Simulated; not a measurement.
`OC[SiH2]P` + `[AlH2][NH][SiH3]` → `[AlH2][SiH2]P` + `OCN[SiH3]`  (redistribution)

Program: an electronic-structure code. Geometries: PBE0-D4/def2-TZVP. ΔE: electronic, gas phase. CBS: MP2 limit from def2 TZ/QZ plus the TZ coupled-cluster correction, frozen cores. DFT in def2-TZVPP. Each species was taken in one conformer, which may not be the lowest.

CCSD(T)/CBS gives +129.6 kJ/mol.

Q: Another level gave +125.8 kJ/mol. Which?
A. LC-ωPBE/def2-TZVPP
B. BHLYP/def2-TZVPP
C. LDA (SPW92)/def2-TZVPP
D. ωB97M-V/def2-TZVPP

A: B. BHLYP 125.8, LDA (SPW92) 110.6, ωB97M-V 133.3, LC-ωPBE 118.9 kJ/mol.

Largest T1 diagnostic among the species: 0.014.

Leaving LDA and LC-ωPBE aside and taking each functional with its dispersion term where it has one, the values, not all of them listed here, spread over 21.6 kJ/mol, from PBE-D4 to ωB97M-V. In def2-TZVPP, CCSD(T) changes the Hartree–Fock value by +4.3 kJ/mol (the triples alone add +0.7 kJ/mol) and MP2 changes it by +14.9 kJ/mol. The D4 term adds +3.1 kJ/mol with B3LYP and +1.6 kJ/mol with PBE0; it sums over pairs of atoms, weighted by their polarisabilities, and B3LYP, whose exchange is more repulsive, gets the larger term.

CCSD(T)/CBS has its own doubt, a few kJ/mol and more with outer-core shells, so smaller differences from it don't rank the levels.

B3LYP here is the variant with VWN-RPA as its local correlation; programs differ in this.

Wall times of runs on species here (9 to 11 atoms): PBE-D4/def2-TZVPP single point (4 runs), 1.5 to 3.3 s each; PBE0-D4/def2-TZVP vibrational analysis (4 runs), 72 s to 2.7 min each. They ran on 2 to 4 threads of Arm Neoverse V1 or Intel Xeon Platinum 8581C (where recorded). Some hosts were shared with other jobs. The program was a development build.
